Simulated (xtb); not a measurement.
xtb input:

```bash
xtb mol.xyz --gfn 2 --sp --chrg 1 --uhf 2
```
mol.xyz:
```
2

Se    -0.00000000    -0.00000000    -0.71565625
Cl     0.00000000     0.00000000     1.43131250
```

Predict the final energy.

-7.20551 Eh (GFN2-xTB).
